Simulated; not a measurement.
Computed order of ionisation of flerovium. At each step one electron was removed from each of the four highest sub-shells of the ion before, moves of one valence electron (up to charge 6) and the configuration listed by NIST were tried, and the lowest configuration was kept. Calculated with a radial shooting solver on a logarithmic mesh with Libxc functionals: Dirac Kohn-Sham, PBE, spin-unpolarised, spherical densities, finite nucleus; Fermi nuclear charge, rms radius of each element as measured or else 0.836 A^(1/3) + 0.57 fm. Sub-shells are occupied by j as written (lower j first in brackets).

species             lowest configuration found  margin to the next tried (eV)  IE (eV)
Fl       [Rn] 5f14 6d10 7s2 7p(1/2: 2, 3/2: 0)                         12.716    8.648
Fl+      [Rn] 5f14 6d10 7s2 7p(1/2: 1, 3/2: 0)                          8.924   16.723
Fl2+                        [Rn] 5f14 6d10 7s2                          9.494   35.566
Fl3+                        [Rn] 5f14 6d10 7s1                          1.824   46.082
Fl4+                            [Rn] 5f14 6d10                          2.854   60.972
Fl5+              [Rn] 5f14 6d(3/2: 4, 5/2: 5)                          4.536   75.220
Fl6+              [Rn] 5f14 6d(3/2: 4, 5/2: 4)                          5.252   90.044
Fl7+              [Rn] 5f14 6d(3/2: 4, 5/2: 3)                          5.535   105.39
Fl8+              [Rn] 5f14 6d(3/2: 4, 5/2: 2)                          5.823   121.22
Fl9+              [Rn] 5f14 6d(3/2: 4, 5/2: 1)                          6.117   137.49
Fl10+             [Rn] 5f14 6d(3/2: 4, 5/2: 0)                          6.416   160.89
Fl11+             [Rn] 5f14 6d(3/2: 3, 5/2: 0)                         54.522   178.60
Fl12+             [Rn] 5f14 6d(3/2: 2, 5/2: 0)                         55.505   196.68
Fl13+             [Rn] 5f14 6d(3/2: 1, 5/2: 0)                         56.486   215.12

Spin polarisation and multiplet splitting are left out, so open shells lie too high by an amount that depends on their filling.

Cost: 15 timed runs behind this needed 0.14 to 2.8 s of wall time each (median 0.16 s), on one thread (processor not recorded).
